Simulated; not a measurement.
Species: Pb4+. Configuration: [Xe] 4f14 5d10. Method: scalar-relativistic Kohn-Sham, PBE, spin-polarised, spherical densities, finite nucleus; Fermi nuclear charge, rms radius 5.5012 fm; computed with a radial shooting solver on a logarithmic mesh with Libxc functionals.

Unscreened Slater integrals over Kohn-Sham orbitals (eV). They are taken over the spin-up orbitals. Empty in this configuration: 6s.

| integral | value |
|---|---|
| F0(5d,5d) | 19.494 |
| F2(5d,5d) | 10.258 |
| F4(5d,5d) | 6.8691 |
| F0(5d,5p) | 21.715 |
| F2(5d,5p) | 11.024 |
| G1(5d,5p) | 13.449 |
| G3(5d,5p) | 8.3841 |
| F0(5d,4f) | 25.026 |
| F2(5d,4f) | 6.0946 |
| F4(5d,4f) | 2.8634 |
| G1(5d,4f) | 1.8514 |
| G3(5d,4f) | 1.8267 |
| G5(5d,4f) | 1.4867 |
| F0(5d,6s) | 14.102 |
| G2(5d,6s) | 3.0882 |
| F0(5p,5p) | 25.100 |
| F2(5p,5p) | 13.554 |
| F0(5p,4f) | 30.969 |
| F2(5p,4f) | 9.5600 |
| G2(5p,4f) | 3.3682 |
| G4(5p,4f) | 2.9298 |
| F0(5p,6s) | 14.729 |
| G1(5p,6s) | 1.2492 |
| F0(4f,4f) | 54.707 |
| F2(4f,4f) | 27.506 |
| F4(4f,4f) | 17.593 |
| F6(4f,4f) | 12.757 |
| F0(4f,6s) | 15.806 |
| G3(4f,6s) | 0.50739 |
| F0(6s,6s) | 12.085 |

Run time: the run behind this took 0.26 s of wall time on one thread of Arm Neoverse V2. The host was shared, so the time is rough.
